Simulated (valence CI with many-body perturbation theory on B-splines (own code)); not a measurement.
# Db98+: E2, E3, M1, M2 decay

Calculated by valence CI with perturbative core correlation (CI+MBPT): five valence electrons over a frozen Dirac-Fock core [He], radial functions for each j: 9 s, 9 p, 8 d, 6 f, 3 g, 1 h, with the one-electron correlation potential Σ1 (screened to all orders), the two-electron term Σ2, the three-electron term Σ3, Breit, model QED; selected single and double excitations, second order for the rest (own B-spline code, finite nucleus).

The last digits are not significant, and no measured levels were compared; by estimate large intervals hold to a few tenths of a per cent, small ones and those within an open d or f shell to about a per cent. Among the levels kept, up to 1500 cm⁻¹ of a level comes from second order outside the variational space, and about a tenth of that is noise between levels of different J, which matters for small intervals.

Lines 51 to 77 of 77 in falling wavelength, among levels below 230150 × 10³ cm⁻¹, chosen from the decays that carry over 1 % of a level's rate. Wavelengths and rates use the calculated energies. Electric multipoles are in the length gauge, E1 and E2 with the static RPA response of the core. S is in atomic units (e²a₀⁴ for E2 and M2, e²a₀⁶ for E3), for M1 in squared Bohr magnetons. Weak lines are less certain than strong ones. Lines between different terms over intervals too small for the method are left out, as are lines whose strength nearly cancels. The highest levels of a list are the least certain.

Levels are named by their leading jj configuration (3d3/2^4 stands for four electrons in 3d with j = 3/2), which in mixed levels can hold well under half, so a name can repeat and another be missing. Letters in brackets count levels of one name in rising energy.

```
λ vac (nm)                               Upper                       Lower  Type   A (s⁻¹)  S (a.u.)
   0.06310  (2s^2 2p1/2 2p3/2 3p3/2) J=3/2 [a]  (2s^2 2p1/2 2p3/2^2) J=3/2    E2  2.83e+12  1.01e-06
   0.06310      (2s^2 2p1/2 2p3/2 3p3/2) J=7/2  (2s^2 2p1/2 2p3/2^2) J=3/2    E2  9.64e+11  6.89e-07
   0.06285  (2s^2 2p1/2 2p3/2 3p3/2) J=1/2 [b]  (2s^2 2p1/2 2p3/2^2) J=5/2    E2  1.55e+13  2.71e-06
   0.06280  (2s^2 2p1/2 2p3/2 3p3/2) J=1/2 [b]  (2s^2 2p1/2 2p3/2^2) J=3/2    E2  8.56e+12  1.49e-06
   0.06115      (2s^2 2p1/2 2p3/2 3d5/2) J=9/2  (2s^2 2p1/2 2p3/2^2) J=5/2    M2  1.36e+12  1.03e-06
   0.06115      (2s^2 2p1/2 2p3/2 3d5/2) J=9/2  (2s^2 2p1/2 2p3/2^2) J=5/2    E3  9.12e+10  9.27e-08
   0.06113  (2s^2 2p1/2 2p3/2 3d5/2) J=7/2 [a]  (2s^2 2p1/2 2p3/2^2) J=3/2    M2  1.12e+12  6.84e-07
   0.04670          (2s^2 2p1/2^2 4p3/2) J=3/2  (2s^2 2p1/2^2 2p3/2) J=3/2    E2  4.80e+12  3.81e-07
   0.04604          (2s^2 2p1/2^2 4f7/2) J=7/2  (2s^2 2p1/2^2 2p3/2) J=3/2    E2  5.34e+13  7.90e-06
   0.04520  (2s^2 2p1/2 2p3/2 3p3/2) J=5/2 [a]  (2s^2 2p1/2^2 2p3/2) J=3/2    E2  2.29e+12  2.32e-07
   0.04520  (2s^2 2p1/2 2p3/2 3p3/2) J=5/2 [a]  (2s^2 2p1/2^2 2p3/2) J=3/2    M1  1.68e+12  3.44e-02
   0.04519  (2s^2 2p1/2 2p3/2 3p3/2) J=1/2 [a]  (2s^2 2p1/2^2 2p3/2) J=3/2    E2  5.29e+12  1.78e-07
   0.04519  (2s^2 2p1/2 2p3/2 3p3/2) J=1/2 [a]  (2s^2 2p1/2^2 2p3/2) J=3/2    M1  1.13e+12  7.73e-03
   0.04519  (2s^2 2p1/2 2p3/2 3p3/2) J=3/2 [a]  (2s^2 2p1/2^2 2p3/2) J=3/2    E2  1.03e+13  6.96e-07
   0.04519      (2s^2 2p1/2 2p3/2 3p3/2) J=7/2  (2s^2 2p1/2^2 2p3/2) J=3/2    E2  1.17e+13  1.58e-06
   0.04511  (2s^2 2p1/2 2p3/2 3p3/2) J=3/2 [b]  (2s^2 2p1/2^2 2p3/2) J=3/2    M1  1.72e+12  2.34e-02
   0.04511  (2s^2 2p1/2 2p3/2 3p3/2) J=3/2 [b]  (2s^2 2p1/2^2 2p3/2) J=3/2    E2  1.69e+12  1.13e-07
   0.04510  (2s^2 2p1/2 2p3/2 3p3/2) J=5/2 [b]  (2s^2 2p1/2^2 2p3/2) J=3/2    E2  9.98e+12  9.98e-07
   0.04503  (2s^2 2p1/2 2p3/2 3p3/2) J=1/2 [b]  (2s^2 2p1/2^2 2p3/2) J=3/2    E2  6.70e+12  2.22e-07
   0.04432      (2s 2p1/2^2 2p3/2 3p3/2) J=7/2  (2s^2 2p1/2^2 2p3/2) J=3/2    M2  8.88e+11  1.08e-07
   0.04415      (2s^2 2p1/2 2p3/2 3d5/2) J=9/2  (2s^2 2p1/2^2 2p3/2) J=3/2    E3  3.62e+11  3.77e-08
   0.04406  (2s 2p1/2^2 2p3/2 3d3/2) J=5/2 [a]  (2s^2 2p1/2^2 2p3/2) J=3/2    E2  5.22e+13  4.65e-06
   0.04405      (2s 2p1/2^2 2p3/2 3d3/2) J=7/2  (2s^2 2p1/2^2 2p3/2) J=3/2    E2  8.89e+13  1.05e-05
   0.04405  (2s 2p1/2^2 2p3/2 3d3/2) J=3/2 [a]  (2s^2 2p1/2^2 2p3/2) J=3/2    E2  1.85e+13  1.09e-06
   0.04383  (2s 2p1/2^2 2p3/2 3d3/2) J=3/2 [b]  (2s^2 2p1/2^2 2p3/2) J=3/2    E2  6.73e+13  3.88e-06
   0.04382  (2s 2p1/2^2 2p3/2 3d3/2) J=5/2 [b]  (2s^2 2p1/2^2 2p3/2) J=3/2    E2  4.48e+13  3.88e-06
   0.04379  (2s 2p1/2^2 2p3/2 3d3/2) J=1/2 [b]  (2s^2 2p1/2^2 2p3/2) J=3/2    E2  8.89e+13  2.56e-06
```

Run time: the run behind this took 2.8 min of wall time on one thread of Arm Neoverse V1. The host was shared with other jobs, which can slow a run.
